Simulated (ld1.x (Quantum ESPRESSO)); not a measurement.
Values are calculated unless marked as measured or tabulated.
# Hardness and transferability of assorted potentials

Generated with ld1.x 7.5 (TM, RRKJ, ultrasoft, PAW), atompaw 4.2 or ONCVPSP 4.0.1. The cutoff is in Ry: for ld1.x and atompaw files where the sum of valence levels is converged to 10 mRy in a Bessel basis, for ONCV files where the hardest occupied wave has 1 mHa per electron of residual kinetic energy. The error is the largest all-electron minus pseudo excitation energy over each file’s own four to seven test configurations (ionisations up to +4, promotions, holes and added fractions of an electron), all of which were solved. The labels leave out finer settings (local radius, basis sizes, second energies), which also bear on the numbers. Spin-polarised tests are not counted. The rows are a selection from randomly drawn settings: files with unsolved tests, undetermined cutoffs or missed reference levels are left out.

A true bound ghost makes a file unfit for plane-wave use even where its test errors are small: the radial tests pick states by their node count and pass the ghost by.

```csv
element,potential,cutoff (Ry),largest error (meV),bound ghosts
In,"PAW, PBEsol, non-relativistic, rc 2.30/2.95/1.65 (spd), local smoothed, core correction yes, reference 4d10 5s1.75 5p1.25",40,-89,s
Sn,"TM, PBE, scalar-relativistic, rc 1.50/1.75/1.24/1.75 (spdf), local d, core correction yes, reference 4d10 5s1 5p0",100,-259,"s, p"
At,"TM, PBE, scalar-relativistic, rc 1.70/1.60/1.30 (spd), local p, core correction yes, reference 6s2 6p5",70,-263,"s, d"
```

(1) Fill in the row for Ta: PAW, PBE, scalar-relativistic, rc 2.80/4.50/3.00 (spd), local smoothed, core correction yes, reference 5d3 6s2 6p0.

(2) Fill in the row for Rh: TM semilocal, PBEsol, scalar-relativistic, rc 2.10/1.75/1.10 (spd), local p, core correction no, reference 4p6 4d8 5s0 5p0.

## Answers

(1) cutoff 10 Ry, largest error -230 meV, bound ghosts: none.

(2) cutoff 90 Ry, largest error -138 meV, bound ghosts: none.

Cost: 5 timed runs behind this took 1.3 to 2.2 s of wall time each (median 1.4 s), on one thread (processor not recorded).
